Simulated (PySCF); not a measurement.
Compound: C₅H₆ClNO₂.
InChI=1S/C5H6ClNO2/c1-4-2-8-3-5(6)7-9-4/h2-3,7H,1H3

Level of theory: TDDFT wB97X-D/def2-SVPD, vertical, gas phase, core orbitals frozen in the response in PySCF 2.14.0, density-fitted response routines. Geometry: GFN2-xTB; no solvent, vibrations or thermal averaging.

Each state is given a Gaussian of 0.25 eV full width at half maximum, with ε(max) = 2.175×10⁸ f / Δν̃ (Δν̃ the width in cm⁻¹). The width is an assumption, not a result. The curve ends short of the highest state used, and states not computed would add to its high-energy end.

λ (nm), ε (L mol⁻¹ cm⁻¹) and a bar:
```
    195.9       6190 ##############################
    199.7       1844 #########
    203.4       1429 #######
    207.2       2492 ############
    210.9       2671 #############
    214.7       4506 ######################
    218.4       6027 #############################
    222.1       4678 #######################
    225.9       3443 #################
    229.6       2631 #############
    233.4       1281 ######
    237.1        361 ##
    240.9         60 
    244.6         49 
    248.4        260 #
    252.1        859 ####
    255.8       1740 ########
    259.6       2248 ###########
    263.3       1900 #########
    267.1       1078 #####
    270.8        437 ##
    274.6        124 #
    278.3         27 
    282.1          4
```

Question: Where are the band maxima, and which computed states make them?

Answer: 260 nm (4.77 eV), ε about 2300, made up of S1 (100%); 218 nm (5.68 eV), ε about 6000, made up of S3 (96%); 209 nm (5.93 eV), ε about 2600, made up of S3 (15%) and S4 (85%) (hardly more than a shoulder) (ε in L mol⁻¹ cm⁻¹; maxima over ε = 5, shares over 10%). At its high-energy end, 6.33 eV, the curve is still rising (ε about 6200, from S5). The states used: S1 4.77 eV (f 0.021); S2 5.44 eV (f 0.025); S3 5.69 eV (f 0.054); S4 5.98 eV (f 0.022); S5 6.39 eV (f 0.067); S6 6.59 eV (f 0.023); S7 6.79 eV (f 0.149); S8 6.93 eV (f 0.085).

Question: Coming from long wavelengths, where does ε first pass 100 L mol⁻¹ cm⁻¹?

Answer: At about 275 nm (4.51 eV), 0.26 eV below S1.

Question: What would ε be at 5.68 eV, the highest of these maxima, with half the width (0.125 eV)?

Answer: About 11500 L mol⁻¹ cm⁻¹ against 6030, a factor of about 1.9; a lone state at its own centre would give exactly 2.

Question: On this curve, what absorbance would a 10⁻³ mol/L sample give at 254 nm over a 1 cm path?

Answer: 254 nm is 4.881 eV, where ε is about 1300 L mol⁻¹ cm⁻¹, so A = ε c l ≈ 1.3 (Beer–Lambert, with the gas-phase spectrum and the assumed width).

Hardware: one thread of an Intel Xeon at 2.50 GHz, shared host. Cost: 3.0 min (grids of density and orbitals included), 1.1 GiB resident at most.
